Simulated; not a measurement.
Reaction (redistribution): `F[SiH]1[SiH2]S1` + `[CH3][Mg][OH]` → `C[SiH]1[SiH2]S1` + `[OH][Mg][F]`

Isolated molecules relaxed with PBE0-D4/def2-TZVP; ΔE leaves out vibrations. CCSD(T)/CBS is the MP2 limit (def2-TZVPP, def2-QZVPP) plus CCSD(T) − MP2 in def2-TZVPP, frozen cores. Functionals use def2-TZVPP. For Mg outer-core shells are correlated without core-valence functions, which leaves a few kJ/mol of doubt a bond. One conformer a species, not always the lowest.

(1) Is it downhill or uphill in electronic energy at CCSD(T)/CBS, and by how much? (Estimate.)

(2) What do these levels give: LDA (SPW92), revPBE-D4, r2SCAN-D4, r2SCAN0-D4, CAM-B3LYP, CCSD/CBS(def2)? (Best estimate.)

Largest T1 diagnostic among the species: 0.014.

Answers

(1) Computed: Downhill: ΔE = -63.7 kJ/mol.

(2) Computed: LDA (SPW92) -56.8, revPBE-D4 -71.2, r2SCAN-D4 -66.4, r2SCAN0-D4 -67.7, CAM-B3LYP -59.4, CCSD/CBS(def2) -63.9 kJ/mol.

Leaving LDA and LC-ωPBE aside and taking each functional with its dispersion term where it has one, the values, not all of them listed here, spread over 12.1 kJ/mol, from revPBE-D4 to B97M-V. LDA lies +5.0 kJ/mol from PBE without D4. The D4 term adds −5.5 kJ/mol with B3LYP and −3.1 kJ/mol with PBE0; it sums over pairs of atoms, weighted by their polarisabilities, and B3LYP, whose exchange is more repulsive, gets the larger term.

B3LYP here is the variant with VWN-RPA as its local correlation; programs differ in this.

Wall-clock times of runs on species here (4 to 10 atoms): revPBE-D4/def2-TZVPP single point (4 runs), 0.5 to 3.6 s each; r2SCAN-D4/def2-TZVPP single point (4 runs), 1.1 to 9 s each; MP2/def2-QZVPP single point (3 runs), 3.4 to 36 s each; PBE0-D4/def2-TZVP vibrational analysis (4 runs), 8 s to 3.4 min each. They ran on 2 to 4 threads of Arm Neoverse V1 or Arm Neoverse V2 (where recorded). Some hosts were shared, and the program was a development build.
